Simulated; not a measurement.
## Ligand exchange: GeH2(CH3)Cl + CH2BrI → GeH2(CH3)I + CH2BrCl

Species: GeH2(CH3)Cl, singlet; CH2BrI (bromoiodomethane) `BrCI`, singlet; GeH2(CH3)I, singlet; CH2BrCl (bromochloromethane) `ClCBr`, singlet. The partners trade Cl for I: Ge–Cl and C–I bonds give way to Ge–I and C–Cl.

Shapes, held fixed at every level: PBE0-D4/def2-TZVP. Programs: an electronic-structure code. The zero-point and thermal change to 298 K, harmonic and unscaled (PBE0-D4/def2-TZVP), is +1.3 kJ/mol.

| level | kind | ΔH(298 K) (kJ/mol) | less CCSD(T)/def2-TZVPP | core time (sum over the molecules) |
| --- | --- | --- | --- | --- |
| HF/def2-TZVPP | Hartree–Fock | +4.0 | -6.6 | – |
| SPW92/def2-TZVPP | LDA | -0.5 | -11.1 | 9.5 s |
| PBE-D4/def2-TZVPP | GGA | +3.3 | -7.3 | 18 s |
| PBE0-D4/def2-TZVPP | global hybrid | +1.9 | -8.7 | 23 s |
| r2SCAN0-D4/def2-TZVPP | global hybrid | +2.5 | -8.1 | 39 s |
| wB97X-V/def2-TZVPP | range-separated hybrid | +5.3 | -5.3 | 56 s |
| CCSD(T)/def2-TZVPP | coupled cluster or CI | +10.6 | 0.0 | 7.9 min |

The highest level, CCSD(T)/def2-TZVPP, gives ΔH(298 K) = +10.6 kJ/mol; the levels span -0.5 to +10.6. They disagree on the sign: 6 of 7 are positive. The column of differences is taken from that level and isn't an error. No measured value is set beside it here. For atoms past krypton def2 sets carry core potentials with scalar relativity. Relativity is left out for Br, Ge unless named. Correlated rows may include outer-core shells of Br, Ge, I, which these sets cover unevenly. Core time is wall time times threads, on shared x86 and Arm servers, and rough.

Time and hardware: 22 timed runs behind this (inputs of 5 to 8 atoms) took 0.45 s to 1.7 min of wall time each (median 2.4 s), on 2 to 4 threads of Arm Neoverse V2 or Intel Xeon 6975P-C (where recorded). Of these: PBE-D4/def2-TZVPP single point (3 runs), 0.85 to 1.6 s each; PBE0-D4/def2-TZVP vibrational analysis (4 runs), 15 s to 1.7 min each. This isn't a like-for-like benchmark. Some hosts were shared, and the program was a development build.
